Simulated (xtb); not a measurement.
HgI2, charge +2, triplet, geometry from GFN2-xTB of the parent state (such geometries of metal compounds can be far from the true shape) (a state made from the parent by changing its charge; the spin is typed, not shown lowest).

Input for xtb:
```
$ xtb mol.xyz --gfn 0 --chrg 2 --uhf 2 --json

# file mol.xyz
3

Hg     0.00000000     0.00000000     0.00000000
I      0.00000000     0.00000000     2.68280601
I     -0.00000000    -0.00000000    -2.68280601
```

Estimate the partial charges in atom order that GFN0-xTB run with xtb 6.7.1 returns for this input.

Hg1 0.72, I2 0.64, I3 0.64

What is the computed total energy (GFN0-xTB)?

-3.621176 Ha
